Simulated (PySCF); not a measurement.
## Structure elucidation problem

The spectra below were simulated for a compound C₆H₇N₃.

1H NMR (400 MHz, computed): δ 9.67 (s, 1H), 8.12 (m, 1H), 7.13 (m, 1H), 6.19 (m, 1H), 2.70 (s, 3H).

13C{1H} NMR (computed): δ 160.8 (CH), 160.5 (C), 159.8 (C), 134.8 (CH), 132.9 (CH2), 23.7 (CH3).

[PySCF 2.14: shielding tensors at PBE0/pcSseg-1 (GIAO); geometry from GFN2-xTB; relativity neglected; one averaged value for each set of equivalent atoms; one conformer; isolated molecule]

Chemical shifts δ = σref − σ; 1H, 13C vs TMS, all at this level.

Question: Which of these isomers gave the spectra?
A. C=Cc1nnncc1C
B. C=Cc1nncnc1C
C. C=Cc1ncc(C)nn1
D. C#CCn1cc(C)nn1
E. C=Cc1nncn1C=C
F. C#Cc1nnn(C)c1C

Answer: B. 

- Rings plus π bonds: 5 (1 ring in the answer).
- 6 carbon signals for 6 carbons: no two carbons are equivalent.
- Carbon types of the structure: 2 × C, 2 × CH, 1 × CH2, 1 × CH3, which accounts for all hydrogens.
- δC 160.8: aromatic CH between two ring heteroatoms.
- δC 160.5, 159.8: substituted aromatic carbon next to a ring nitrogen.
- δC 134.8: alkene CH; the olefinic region.
- δC 132.9: terminal =CH2 carbon; the olefinic region.
- δH 9.67: hydrogen on an aromatic CH between two ring heteroatoms; aromatic region.

The others: C=Cc1nnncc1C has carbons computed at 156.2, 155.7, 136.9, 134.9, 129.0, 17.0; C#CCn1cc(C)nn1 would give 4 signals for carbon-bound and other non-exchanging H, not 5; C#Cc1nnn(C)c1C would give 3 signals for carbon-bound and other non-exchanging H, not 5; C=Cc1ncc(C)nn1 has carbons computed at 167.0, 161.5, 153.3, 143.3, 134.4, 22.3; C=Cc1nncn1C=C would give 7 signals for carbon-bound and other non-exchanging H, not 5.

Shifts are as computed. Against solution values, carbons near 30 ppm lie about +3 ppm off and those near 130 ppm about +5 ppm. Of 1211 compounds with measured shifts, 218 miss one by over three times the rms of a fit or turn the order of signals round; such compounds aren't used in these exercises. Multiplicities follow the n + 1 count of equivalent neighbours, as no J values were calculated; m marks all less simple cases, F and P coupling included.

Run times: 6 timed runs behind this (PBE0/pcSseg-1 NMR shielding; inputs of 16 atoms) took 41 s to 1.8 min of wall time each (median 82 s), on one thread of Arm Neoverse N1 (where recorded). Some hosts were shared with other jobs, which can slow a run.
